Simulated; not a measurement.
Cost and result for the atomization energy of `[F][Ge]1([SH])[CH2][O]1` (8 atoms, 8 bonds).

Charge 0, multiplicity 1. Correlated methods include outer-core shells of Ge, which these sets cover unevenly. Scalar relativity is left out up to krypton. All single points use the PBE0-D4/def2-TZVP geometry. It is one conformer, not always the lowest. Program: an electronic-structure code. All runs use 4 threads of an Arm Neoverse V1 on a shared host. Times are those of one run each, without the atoms' runs, and a repeat can differ threefold. Electronic energies, without spin–orbit coupling; frozen cores. CCSD(T)/CBS adds CCSD(T) − MP2 in def2-TZVPP to the MP2 limit, and its time is that of the two runs behind it. T1 = 0.014. With those shells the extrapolation isn't a true limit. B3LYP takes the VWN-RPA correlation (the form of Gaussian; ORCA's B3LYP/G).

CCSD(T)/CBS is a level of theory with its own doubt, some kJ/mol a heavy atom from the limit and from the frozen cores, so smaller differences don't rank the functionals.

```csv
level,functions,wall time
PBE-D4/def2-TZVPP (with forces),225,2.2 s
PBE0-D4/def2-TZVPP,225,3 s
B3LYP-D4/def2-TZVPP (with forces),225,4.4 s
r2SCAN-D4/def2-TZVPP (with forces),225,4.6 s
B2PLYP/def2-TZVPP,225,5.5 s
ωB97X-V/def2-TZVPP,225,7 s
ωB97M-V/def2-TZVPP (with forces),225,10 s
MP2/def2-QZVPP,420,19 s
CCSD(T)/def2-TZVPP,225,2.4 min
CCSD(T)/CBS(def2),–,2.7 min
```

Q: What atomization energy does each give, and how far from CCSD(T)/CBS? (Estimate.)

A: Computed: 
| level | atomization (kJ/mol) | difference from CCSD(T)/CBS | per bond |
| --- | --- | --- | --- |
| PBE-D4/def2-TZVPP (with forces) | 2862.2 | 79.3 | 9.9 |
| PBE0-D4/def2-TZVPP | 2763.7 | -19.2 | -2.4 |
| B3LYP-D4/def2-TZVPP (with forces) | 2738.6 | -44.3 | -5.5 |
| r2SCAN-D4/def2-TZVPP (with forces) | 2794.8 | 11.9 | 1.5 |
| B2PLYP/def2-TZVPP | 2727.6 | -55.3 | -6.9 |
| ωB97X-V/def2-TZVPP | 2786.8 | 3.9 | 0.5 |
| ωB97M-V/def2-TZVPP (with forces) | 2769.1 | -13.8 | -1.7 |
| MP2/def2-QZVPP | 2841.2 | 58.3 | 7.3 |
| CCSD(T)/def2-TZVPP | 2698.0 | -84.9 | -10.6 |
| CCSD(T)/CBS(def2) | 2782.9 | 0.0 | 0.0 |

From PBE to PBE0 (25 % exact exchange), in def2-TZVPP and without D4, the atomization energy moves by −95.7 kJ/mol: exact exchange takes away binding that semilocal exchange gives to molecules. In def2-TZVPP, CCSD(T) changes the Hartree–Fock value by +887.3 kJ/mol (the triples alone add +69.0 kJ/mol) and MP2 changes it by +979.9 kJ/mol; breaking electron pairs costs correlation energy, which Hartree–Fock lacks. The D4 term adds +29.7 kJ/mol with B3LYP and +15.5 kJ/mol with PBE0; it sums over pairs of atoms, weighted by their polarisabilities, and B3LYP, whose exchange is more repulsive, gets the larger term.

For some Ge, Se and Sn compounds the MP2-based and the directly extrapolated limit differ by 10 to 25 kJ/mol.
